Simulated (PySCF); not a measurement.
Identify the unknown among the candidates.

- Dipole: 3.91 D [CAM-B3LYP/def2-SVPD]
- Rotational structure: rotational constants A, B, C: 3.484, 2.030, 1.293 GHz [GFN2-xTB]
- UV, first state: lowest singlet excitation: 4.94 eV (251 nm, f = 0.424) [TDDFT CAM-B3LYP/def2-SVPD]
- Polarisability: 87.5 au [CAM-B3LYP/def2-SVPD]
- Triplet: lowest triplet excitation (Tamm–Dancoff): 3.14 eV [TDA CAM-B3LYP/def2-SVPD]

Gas-phase values; electronic properties from PySCF, density fitting. Levels stand in brackets. Isolated species at its GFN2-xTB geometry (one conformer only).

Question: Which candidate is it?
A. `C=Cc1nccn1C`
B. `Cc1ccnnc1C`
C. `C=CC(C=C)=NN=C`
D. `CCc1cnccn1`

Answer: A. It is `C=Cc1nccn1C`. Numbering: `[CH2:1]=[CH:2][c:3]1[n:4][cH:5][cH:6][n:7]1[CH3:8]`. Its formula, C6H8N2, gives 4 degrees of unsaturation: 1 ring and 3 π bonds in the structure found (Kekulé form). The optimised geometry has point group Cs and is an asymmetric top.

The others, at the same levels:
- `Cc1ccnnc1C` fails: its computed lowest singlet excitation is 3.76 eV (329 nm, f = 0.004) (against 4.94 eV), static isotropic polarisability is 81.2 au (against 87.5 au) and rotational constant A is 3.275 GHz (against 3.484 GHz).
- `C=CC(C=C)=NN=C` fails: its computed lowest singlet excitation is 4.12 eV (301 nm, f = 0.094) (against 4.94 eV), lowest triplet excitation (Tamm–Dancoff) is 2.42 eV (against 3.14 eV) and static isotropic polarisability is 102.0 au (against 87.5 au).
- `CCc1cnccn1` fails: its computed lowest singlet excitation is 4.22 eV (294 nm, f = 0.005) (against 4.94 eV), lowest triplet excitation (Tamm–Dancoff) is 3.53 eV (against 3.14 eV) and static isotropic polarisability is 81.4 au (against 87.5 au).

Each candidate is one conformer, not necessarily the lowest. The conformers computed, where there is a choice (atom-mapped SMILES and torsion angles):
- `[CH2:1]=[CH:2][c:3]1[n:4][cH:5][cH:6][n:7]1[CH3:8]`: C1–C2–C3–N4 0°
- `[CH2:1]=[CH:2][C:3]([CH:4]=[CH2:5])=[N:6][N:7]=[CH2:8]`: C1–C2–C3–C4 -175°, C2–C3–C4–C5 12°, C3–N6–N7–C8 104°
- `[CH3:1][CH2:2][c:3]1[cH:4][n:5][cH:6][cH:7][n:8]1`: C1–C2–C3–C4 85°

Timing: 4 timed runs behind this (TDDFT CAM-B3LYP/def2-SVPD; inputs of 16 atoms) took 47 to 79 s of wall time each, on one thread of Arm Neoverse N1 or Intel Xeon Platinum 8375C (where recorded). Some hosts were shared with other jobs, which can slow a run.
